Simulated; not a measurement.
Question: Excited configurations of Po3+: one electron is placed in a higher orbital outside [Hg]. The ground configuration is [Hg] 6p1. All-electron calculation, scalar-relativistic Kohn-Sham, PBE, spin-polarised, spherical densities, finite nucleus; open shells are filled with parallel spins first (spin-orbit coupling, left out, can overturn this in heavy ions); Fermi nuclear charge, rms radius 5.5628 fm. Program: a radial shooting solver on a logarithmic mesh with Libxc functionals. Excitation = E - E(ground); binding = E(ion) - E, where the ion is the core of charge +4; n* = 4/sqrt(2 binding) in atomic units, and the quantum defect is n - n*.

| outer orbital | excitation (eV) | binding (eV) | n* | quantum defect | eigenvalue (eV) | <r> (bohr) |
|---|---|---|---|---|---|---|
| 5f | 18.049 | 16.789 | 3.601 | 1.399 | -13.331 | 3.108 |
| 6d | 13.781 | 21.057 | 3.215 | 2.785 | -18.073 | 3.345 |
| 6f | 23.821 | 11.017 | 4.445 | 1.555 | -9.521 | 6.030 |
| 7p | 17.556 | 17.282 | 3.549 | 3.451 | -15.461 | 4.721 |
| 7d | 22.482 | 12.355 | 4.197 | 2.803 | -10.941 | 6.178 |
| 7f | 27.288 | 7.549 | 5.370 | 1.630 | -6.682 | 9.613 |

Estimate the row for 7s.

Answer: excitation (eV) 13.520; binding (eV) 21.317; n* 3.196; quantum defect 3.804; eigenvalue (eV) -19.117; <r> (bohr) 4.005. The Delta-SCF ionisation energy is 34.838 eV (NIST Atomic Spectra Database: 36 eV, theoretical). Self-interaction in the functional shifts the binding energies and quantum defects, so they are the method's values and not measured ones. Open shells are spherical and high-spin; term and fine-structure splittings are not resolved. Spin-orbit splitting is averaged out at the scalar-relativistic level.

Time and hardware: 9 timed runs behind this needed 0.27 to 0.41 s of wall time each (median 0.32 s), on one thread (processor not recorded).
